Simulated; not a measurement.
Input (RI-MP2/def2-QZVPP):
A basis named .json is the Basis Set Exchange file of that set.

Input:
```yaml
crystal:
  periodic: [false, false, false]
  atoms:
    - {symbol: B, position_ang: [0.78637393, -0.99326566, 0.99886838]}
    - {symbol: F, position_ang: [2.06679956, -1.12882836, 0.85490990]}
    - {symbol: I, position_ang: [-0.42515218, 0.28539214, -0.23940625]}
basis:
  gaussian:
    orbitals: def2-QZVPP.json
    fitting: {mean_field: def2-universal-jkfit, correlation: def2-QZVPP-RIFIT.json}
magnetization: {spin_polarized: true, initial_magnetization: 1}
correlation: {method: mp2, electrons: outside_noble_gas}
```

Output:

```
Functional definition: HF
integrals: 0.15 GiB planned
370 factors; integrals over basis functions are off by at most 1.4e0 eV
558 factors; integrals over basis functions are off by at most 9.0e-1 eV
mean field: 0.52 GiB planned
mean field evaluation 1: about -11450.4991 eV, gradient 1.8e1 eV
mean field evaluation 2: about -11451.7249 eV, gradient 1.2e1 eV
mean field evaluation 4: about -11452.3293 eV, gradient 1.2e0 eV
mean field evaluation 8: about -11452.3691 eV, gradient 3.2e-6 eV
mean field -11452.36912963 eV, -420.8668028194 hartree, gradient 3.2e-6 eV, S^2 0.760966; 0 other end points of the search recorded, 0 dependent functions left out
11 core orbitals not correlated
reference -11452.36912963 eV, -420.8668028194 hartree; 9, 8 occupied and 176, 177 virtual orbitals, 558 factors
second order -13.65916245 eV of doubles, -0.00000000 eV of singles
Total energy: -11466.02829208 eV, -421.3687677808 hartree
```

It need not be the lowest isomer of its formula.
